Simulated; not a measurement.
Species: Bi. Configuration: [Hg] 6p3. Method: scalar-relativistic Kohn-Sham, exchange-only LDA, spin-polarised, spherical densities, finite nucleus; open shells are filled with parallel spins first (spin-orbit coupling, left out, can overturn this in heavy ions); Fermi nuclear charge, rms radius 5.5211 fm; computed with a radial shooting solver on a logarithmic mesh with Libxc functionals.

Unscreened Slater integrals over Kohn-Sham orbitals (eV). They are taken over the spin-up orbitals. Empty in this configuration: 7s.

integral,value
"F0(6p,6p)",8.0032
"F2(6p,6p)",4.2292
"F0(6p,6s)",9.1562
"G1(6p,6s)",5.3254
"F0(6p,5d)",10.103
"F2(6p,5d)",2.8713
"G1(6p,5d)",1.0869
"G3(6p,5d)",0.90042
"F0(6p,5p)",10.335
"F2(6p,5p)",2.1043
"G0(6p,5p)",0.33108
"G2(6p,5p)",0.44360
"F0(6p,7s)",4.1658
"G1(6p,7s)",0.51691
"F0(6s,6s)",11.175
"F0(6s,5d)",13.350
"G2(6s,5d)",2.7265
"F0(6s,5p)",13.893
"G1(6s,5p)",1.0110
"F0(6s,7s)",4.2908
"G0(6s,7s)",0.15300
"F0(5d,5d)",19.755
"F2(5d,5d)",10.287
"F4(5d,5d)",6.8627
"F0(5d,5p)",22.139
"F2(5d,5p)",11.155
"G1(5d,5p)",13.605
"G3(5d,5p)",8.4656
"F0(5d,7s)",4.4227
"G2(5d,7s)",0.13586
"F0(5p,5p)",25.785
"F2(5p,5p)",13.892
"F0(5p,7s)",4.4598
"G1(5p,7s)",0.064860
"F0(7s,7s)",3.2838

Derived for the open shells (J is the average intra-shell exchange parameter used in DFT+U). 6p: J = F2/5 = 0.8458 eV.

The calculation behind this took 0.32 s of wall time on one thread (processor not recorded).
